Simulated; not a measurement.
Reaction 2 R1 → P1, each structure at its B3LYP-D3(BJ)/def2-SVP stationary point, reached from a drawn start (curvature not checked).
R1: AlI3 (SMILES [I][Al]([I])[I]), charge 0, multiplicity 1.
P1: Al2I6 (SMILES [I][Al-]1([I])[I+][Al-]([I])([I])[I+]1), charge 0, multiplicity 1.

P less R. No zero-point or thermal terms; no spin–orbit coupling.

Cores are frozen in the correlated methods. In cc and def2 sets filled d and f shells under p-block atoms count as core.

Codes used: unnamed code (Gaussian basis) for Hartree–Fock, density functionals and correlated methods. All values are computed, each at the level named. Elements past Kr take the def2 small-core potentials, without spin–orbit coupling.

Total energies in hartree:

```tsv
structure	PBE/def2-TZVPP	PBE0/def2-TZVPP	CCSD(T)/def2-SVP
R1	-1135.576112	-1135.678886	-1132.373154
P1	-2271.184879	-2271.392570	-2264.775374
```

Work out the reaction energy at each level in kcal/mol (1 hartree = 627.50947 kcal/mol), and say how far PBE/def2-TZVPP lies from CCSD(T)/def2-SVP.


- PBE/def2-TZVPP: (-2271.184879) − 2 × (-1135.576112) = -0.032655 hartree = -20.49 kcal/mol
- PBE0/def2-TZVPP: (-2271.392570) − 2 × (-1135.678886) = -0.034798 hartree = -21.84 kcal/mol
- CCSD(T)/def2-SVP: (-2264.775374) − 2 × (-1132.373154) = -0.029066 hartree = -18.24 kcal/mol
PBE/def2-TZVPP less CCSD(T)/def2-SVP: -2.25 kcal/mol. CCSD(T)/def2-SVP is only the level counted from, and no exact or measured value. The two levels differ in basis as well as in method, and def2-SVP is small for a correlated method: its basis-set error can be as large as this difference, which therefore doesn't measure the functional alone.

The program is a first-principles code.
